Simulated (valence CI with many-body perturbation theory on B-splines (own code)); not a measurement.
# Level structure of Pa⁸⁶⁺

Method: valence CI with perturbative core correlation (CI+MBPT): three valence electrons over a frozen Dirac-Fock core [He], a basis of 11 s, 11 p, 10 d, 8 f, 5 g, 2 h functions for each j, with the one-electron correlation potential Σ1, the two-electron term Σ2, the three-electron term Σ3, Breit, model QED; selected CI, second order for the rest, scaled by the run's own slope (own B-spline code, finite nucleus).

No measured spectrum was set against this ion. As an estimate, large intervals hold to a few tenths of a per cent, small ones and those within an open d or f shell to about a per cent.

Levels 1 to 45 of 203, with energies above the lowest level, (2s^2 2p1/2) J=1/2. "Leading %" is the weight of the configuration and term that name the level; weights of strongly mixed levels are sums over their largest components and can fall short, so below about 35 % the name and the second component can differ from the true leading terms, or belong to a minority configuration. In the jj column 3d3/2^4 stands for four electrons in 3d with j = 3/2. Lifetimes count E1, E2, E3, M1 and M2 decay at the calculated energies, and are blank where another channel may lead or the interval is too uncertain; long ones can be off by a factor of two.

| No. | Configuration | Term | J | E (× 10³ cm⁻¹) | Leading % | Leading jj | Lifetime | Second component |
| --- | --- | --- | --- | --- | --- | --- | --- | --- |
| 1 | 2s2.2p | 2P° | 1/2 | 0.00 | 100 | 2s^2 2p1/2 (100 %) |  |  |
| 2 | 2s.2p2 | 4P | 1/2 | 3204.5 | 47 | 2s 2p1/2^2 (100 %) | 21.6 ps | 32 % 2s.2p2 2S |
| 3 | 2s2.2p | 2P° | 3/2 | 31244 | 99 | 2s^2 2p3/2 (99 %) | 1.43 ps |  |
| 4 | 2s.2p2 | 4P | 3/2 | 33522 | 89 | 2s 2p1/2 2p3/2 (100 %) | 765 fs | 8 % 2s.2p2 2D |
| 5 | 2s.2p2 | 2D | 5/2 | 33870 | 65 | 2s 2p1/2 2p3/2 (100 %) | 52.8 ps | 35 % 2s.2p2 4P |
| 6 | 2s.2p2 | 2D | 3/2 | 34701 | 60 | 2s 2p1/2 2p3/2 (100 %) | 9.70 fs | 39 % 2s.2p2 2P |
| 7 | 2s.2p2 | 2P | 1/2 | 34702 | 68 | 2s 2p1/2 2p3/2 (100 %) | 9.17 fs | 32 % 2s.2p2 4P |
| 8 | 2p3 | 2P° | 3/2 | 37975 | 49 | 2p1/2^2 2p3/2 (99 %) | 12.9 fs | 27 % 2p3 2D° |
| 9 | 2s.2p2 | 4P | 5/2 | 64914 | 65 | 2s 2p3/2^2 (100 %) | 40.1 fs | 35 % 2s.2p2 2D |
| 10 | 2s.2p2 | 2S | 1/2 | 66100 | 67 | 2s 2p3/2^2 (100 %) | 11.9 fs | 21 % 2s.2p2 4P |
| 11 | 2s.2p2 | 2P | 3/2 | 66105 | 57 | 2s 2p3/2^2 (100 %) | 6.20 fs | 33 % 2s.2p2 2D |
| 12 | 2p3 | 4S° | 3/2 | 68663 | 56 | 2p1/2 2p3/2^2 (100 %) | 6.33 fs | 44 % 2p3 2D° |
| 13 | 2p3 | 2D° | 5/2 | 68829 | 100 | 2p1/2 2p3/2^2 (100 %) | 6.53 fs |  |
| 14 | 2p3 | 2P° | 1/2 | 69480 | 100 | 2p1/2 2p3/2^2 (100 %) | 6.08 fs |  |
| 15 | 2p3 | 2P° | 3/2 | 100380 | 51 | 2p3/2^3 (100 %) | 4.23 fs | 28 % 2p3 2D° |
| 16 | 2s2.3s | 2S | 1/2 | 141570 | 98 | 2s^2 3s (98 %) | 1.16 fs |  |
| 17 | 2s2.3p | 2P° | 1/2 | 142590 | 97 | 2s^2 3p1/2 (97 %) | 30.7 fs |  |
| 18 | 2s.2p.3s | 4P° | 1/2 | 143720 | 86 | 2s 2p1/2 3s (99 %) | 1.28 fs | 13 % 2s.2p.3s 2P° |
| 19 | 2s.2p.3s | 4P° | 3/2 | 143990 | 57 | 2s 2p1/2 3s (100 %) | 1.17 fs | 43 % 2s.2p.3s 2P° |
| 20 | 2s.2p.3s | 2P° | 1/2 | 144360 | 96 | 2s 2p1/2 3s (99 %) | 1.40 fs |  |
| 21 | 2s.2p.3p | 4D | 1/2 | 144570 | 72 | 2s 2p1/2 3p1/2 (100 %) | 1.87 fs | 22 % 2s.2p.3p 2P |
| 22 | 2s.2p.3p | 4D | 3/2 | 144840 | 38 | 2s 2p1/2 3p1/2 (100 %) | 755 as | 36 % 2s.2p.3p 2D |
| 23 | 2s.2p.3p | 4P | 1/2 | 145400 | 44 | 2s 2p1/2 3p1/2 (99 %) | 1.32 fs | 32 % 2s.2p.3p 2S |
| 24 | 2p2.3s | 4P | 1/2 | 147470 | 44 | 2p1/2^2 3s (98 %) | 1.44 fs | 32 % 2p2.3s 2S |
| 25 | 2p2.3p | 2P° | 1/2 | 148250 | 47 | 2p1/2^2 3p1/2 (98 %) | 481 as | 37 % 2p2.3p 4D° |
| 26 | 2s2.3p | 2P° | 3/2 | 151810 | 98 | 2s^2 3p3/2 (98 %) | 23.9 fs |  |
| 27 | 2s2.3d | 2D | 3/2 | 152400 | 98 | 2s^2 3d3/2 (98 %) | 221 as |  |
| 28 | 2s.2p.3p | 4P | 3/2 | 153950 | 31 | 2s 2p1/2 3p3/2 (100 %) | 2.76 fs | 26 % 2s.2p.3p 4D |
| 29 | 2s.2p.3p | 2D | 5/2 | 154230 | 43 | 2s 2p1/2 3p3/2 (96 %) | 5.60 fs | 39 % 2s.2p.3p 4D |
| 30 | 2s.2p.3p | 2D | 3/2 | 154300 | 41 | 2s 2p1/2 3p3/2 (100 %) | 1.26 fs | 26 % 2s.2p.3p 2P |
| 31 | 2s.2p.3p | 2P | 1/2 | 154330 | 45 | 2s 2p1/2 3p3/2 (100 %) | 770 as | 21 % 2s.2p.3p 2S |
| 32 | 2s.2p.3d | 4F° | 3/2 | 154430 | 67 | 2s 2p1/2 3d3/2 (100 %) | 835 as | 14 % 2s.2p.3d 2D° |
| 33 | 2s2.3d | 2D | 5/2 | 154700 | 94 | 2s^2 3d5/2 (94 %) | 275 as |  |
| 34 | 2s.2p.3d | 2F° | 5/2 | 154720 | 37 | 2s 2p1/2 3d3/2 (100 %) | 1.44 fs | 37 % 2s.2p.3d 4F° |
| 35 | 2s.2p.3d | 2P° | 3/2 | 154890 | 30 | 2s 2p1/2 3d3/2 (100 %) | 191 as | 25 % 2s.2p.3d 2D° |
| 36 | 2s.2p.3d | 4D° | 1/2 | 154920 | 52 | 2s 2p1/2 3d3/2 (100 %) | 182 as | 42 % 2s.2p.3d 2P° |
| 37 | 2s.2p.3d | 4P° | 5/2 | 156780 | 32 | 2s 2p1/2 3d5/2 (100 %) | 265 as | 31 % 2s.2p.3d 4D° |
| 38 | 2s.2p.3d | 2F° | 7/2 | 157060 | 42 | 2s 2p1/2 3d5/2 (100 %) | 268 as | 35 % 2s.2p.3d 4F° |
| 39 | 2s.2p.3d | 2P° | 3/2 | 157170 | 36 | 2s 2p1/2 3d5/2 (90 %) | 289 as | 27 % 2s.2p.3d 2D° |
| 40 | 2s.2p.3d | 2F° | 5/2 | 157180 | 44 | 2s 2p1/2 3d5/2 (100 %) | 267 as | 27 % 2s.2p.3d 2D° |
| 41 | 2p2.3p | 2P° | 3/2 | 157670 | 33 | 2p1/2^2 3p3/2 (89 %) | 870 as | 17 % 2p2.3p 4D° |
| 42 | 2p2.3d | 2D | 3/2 | 158080 | 44 | 2p1/2^2 3d3/2 (99 %) | 1.39 fs | 31 % 2p2.3d 4F |
| 43 | 2p2.3d | 2D | 5/2 | 160450 | 37 | 2p1/2^2 3d5/2 (99 %) | 269 as | 17 % 2p2.3d 4D |
| 44 | 2s.2p.3s | 4P° | 5/2 | 175070 | 100 | 2s 2p3/2 3s (100 %) | 1.76 fs |  |
| 45 | 2s.2p.3s | 2P° | 3/2 | 175380 | 75 | 2s 2p3/2 3s (100 %) | 1.00 fs | 25 % 2s.2p.3s 4P° |

The ionisation energy to 2s2 1S_0 of the next ion comes out as 30788 eV (NIST: 30800 ± 240 eV (theoretical)). All 203 levels together are meant to be complete up to 220460 × 10³ cm⁻¹.

Timing: the run behind this took 60 s on one thread of AMD EPYC 7R43 (Zen 3). The host was shared with other jobs.
